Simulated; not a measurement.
The numbers below are computed, except where a source is named.
Ge3+, 29 electrons, occupied as [Ar] 3d10 4s1.

Code: a radial shooting solver on a logarithmic mesh with Libxc functionals. Model: scalar-relativistic Kohn-Sham, r2SCAN, spin-unpolarised, spherical densities, finite nucleus; meta-GGA in the generalised Kohn-Sham scheme; Fermi nuclear charge, rms radius 4.0742 fm.

Energy parts (Ry):
total: -4194.08518
kinetic: 4270.30621
electron-nucleus: -10036.19137
Hartree: 1729.78421
exchange-correlation: -157.98423

Orbitals (lengths in bohr, moments of r in powers of bohr):
orbital	occ.	eigenvalue (Ry)	<r^2>
1s	2	-810.4555	0.002975
2s	2	-104.2265	0.05191
2p	6	-91.25027	0.04134
3s	2	-15.26094	0.4476
3p	6	-11.24269	0.4904
3d	10	-4.69359	0.6611
4s	1	-2.95348	3.884

The highest occupied level is 4s at -40.184 eV. The density falls to 0.001 e/bohr^3 at r = 3.05 bohr. For comparison, the ionisation energy in NIST's Atomic Spectra Database is 45.716 eV (measured). In exact Kohn-Sham theory the highest level is minus the ionisation energy, but local and semilocal functionals leave it too shallow, through self-interaction and a potential that decays too fast; potentials with the right tail come closer. Summed over all electrons, <r^2> = 14.69 bohr^2, which gives a Langevin (diamagnetic) susceptibility term of -11.6 x 10^-6 cm^3/mol. The electron density at the nucleus is 3.206e+04 e/bohr^3 (large components only).

Beside tabulated values, note that spin-unpolarised runs miss the spin-polarisation part of the exchange energy of open shells.

Cost: the run behind this needed 0.09 s of wall time on one thread (processor not recorded).
